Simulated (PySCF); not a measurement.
GeI₂, charge -1, doublet, geometry from GFN2-xTB (a state made from the parent by changing its charge; the spin is typed, not shown lowest) (core potentials on I) (in this run its highest filled SCF level lies above zero, so its values depend strongly on the basis, on diffuse functions most of all); M06L/def2-SV(P) (PySCF).

This input is right and runs as meant.

The PySCF input:
```python
from pyscf import gto, scf, dft

mol = gto.M(
    atom='''
Ge
I  1 2.756983
I  1 2.756983 2 104.985162
''',
    basis='def2-sv(p)',
    ecp={'I': 'def2-sv(p)'},
    charge=-1,
    spin=1,
    verbose=4,
)

mf = dft.UKS(mol)
mf.xc = 'm06l'
mf.kernel()
```

It converges to -2672.55859 Eh.

Edit:
```diff
     ecp={'I': 'def2-sv(p)'},
-    charge=-1,
+    charge=0,
     spin=1,
```

**Question.** Predict the outcome of the edited job.

**Answer.** The charge was typed as 0. The program stops before any SCF cycle: `RuntimeError: Electron number 82 and spin 1 are not consistent`.

Edit:
```diff
 mf = dft.UKS(mol)
-mf.xc = 'm06l'
+mf.functional = 'm06l'
 mf.kernel()
```

**Question.** What does the program do after this edit?

**Answer.** The functional was set on a name that is no attribute, so the default LDA ran. The run ends without an error, but with the wrong result: -2668.32698 Eh against -2672.55859 Eh for the correct input (4.23 Eh). Signs: functional in use LDA,VWN in place of m06l.

Edit:
```diff
 mf.xc = 'm06l'
+mf.max_cycles = 200
+mf.conv_tol = 1e-2
 mf.kernel()
```

**Question.** What does the program do after this edit?

**Answer.** mf.max_cycles is no attribute (max_cycle is), and conv_tol is loose. The run ends without an error, but with the wrong result: -2672.54701 Eh against -2672.55859 Eh for the correct input (7.26 kcal/mol).

Edit:
```diff
     ecp={'I': 'def2-sv(p)'},
-    charge=-1,
     spin=1,
```

**Question.** What happens when this is run?

**Answer.** The charge was left out. The program stops before any SCF cycle: `RuntimeError: Electron number 82 and spin 1 are not consistent`.
